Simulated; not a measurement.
Reactions of CH8AlClSi2 (`[AlH2][SiH]([SiH3])CCl`).

Calculated with an electronic-structure code (gas phase, PBE0-D4/def2-TZVP geometries, no zero-point term in ΔE). CCSD(T)/CBS adds triple-zeta CCSD(T) − MP2 to the extrapolated MP2 energy (def2 sets, frozen cores). DFT in def2-TZVPP. Elements past krypton have def2 core potentials. For Ge, I outer-core shells are correlated without core-valence functions, which leaves a few kJ/mol of doubt a bond. Scalar relativity is left out up to krypton. One conformer a species, not always the lowest. Close contacts that the SMILES don't draw, and that count in the energies: Cl···Al 2.56 Å in `[AlH2][SiH]([SiH3])CCl`; H···Si 1.63 Å in `O[SiH]1C[SiH2]1`; Cl···Al 2.50 Å in `[CH3][Al]([CH3])[CH2]Cl`; S···Al 2.50 Å in `[AlH2][CH](S)O[SiH3]`.

```tsv
reaction	CCSD(T)/CBS(def2) (kcal/mol)
`[AlH2][SiH]([SiH3])CCl` + `O[SiH]1C[SiH2]1` → `[AlH2][SiH]1C[SiH2]1` + `O[SiH]([SiH3])CCl`	-13.2
`[AlH2][SiH]([SiH3])CCl` + `CCF` → `C[CH](F)[AlH2]` + `[SiH3][SiH2]CCl`	15.9
`[AlH2][SiH]([SiH3])CCl` + `[SiH3]O[SiH](S)Cl` → `[AlH2][SiH]([SiH3])O[SiH3]` + `S[SiH](Cl)CCl`	11.8
`[AlH2][SiH]([SiH3])CCl` + HI → `[SiH3][SiH2]CCl` + `[AlH2][I]`	-31.0
`[AlH2][SiH]([SiH3])CCl` + `BC1CC1` → `B[C]1([AlH2])CC1` + `[SiH3][SiH2]CCl`	6.8
`[AlH2][SiH]([SiH3])CCl` + `[NH2][GeH3]` → `[NH2][GeH2][CH2]Cl` + `[AlH2][SiH2][SiH3]`	?
`[AlH2][SiH]([SiH3])CCl` + `[CH3][AlH][CH3]` → `[CH3][Al]([CH3])[CH2]Cl` + `[AlH2][SiH2][SiH3]`	?
`[AlH2][SiH]([SiH3])CCl` + `O[SiH3]` → `[AlH2][O][SiH3]` + `[SiH3][SiH2]CCl`	-31.9
`[AlH2][SiH]([SiH3])CCl` + `OC(S)O[SiH3]` → `O[SiH]([SiH3])CCl` + `[AlH2][CH](S)O[SiH3]`	?
`[AlH2][SiH]([SiH3])CCl` + `C=C(N)N` → `C=[C](N)[AlH2]` + `N[SiH]([SiH3])CCl`	-13.0
```

Task: Fill in the missing values. (Estimate.)

Result: Computed: `[AlH2][SiH]([SiH3])CCl` + `[NH2][GeH3]` → `[NH2][GeH2][CH2]Cl` + `[AlH2][SiH2][SiH3]`: +4.1 kcal/mol; `[AlH2][SiH]([SiH3])CCl` + `[CH3][AlH][CH3]` → `[CH3][Al]([CH3])[CH2]Cl` + `[AlH2][SiH2][SiH3]`: -1.6 kcal/mol; `[AlH2][SiH]([SiH3])CCl` + `OC(S)O[SiH3]` → `O[SiH]([SiH3])CCl` + `[AlH2][CH](S)O[SiH3]`: -29.5 kcal/mol.

Largest T1 diagnostic: 0.015, for `[AlH2][SiH]1C[SiH2]1`.

Wall-clock times of runs on species here (2 to 14 atoms): PBE0-D4/def2-TZVPP single point (26 runs), 0.35 to 9 s each; PBE0-D4/def2-TZVP relaxation (26 runs), 2 s to 4.2 min each; CCSD(T)/def2-TZVPP single point (26 runs), 0.8 s to 8 min each; PBE0-D4/def2-TZVP vibrational analysis (19 runs), 3.6 s to 6.6 min each. They ran on 2 to 4 threads of various AMD EPYC, Arm Neoverse and Intel Xeon processors (where recorded). Some hosts were shared, and the program was a development build.
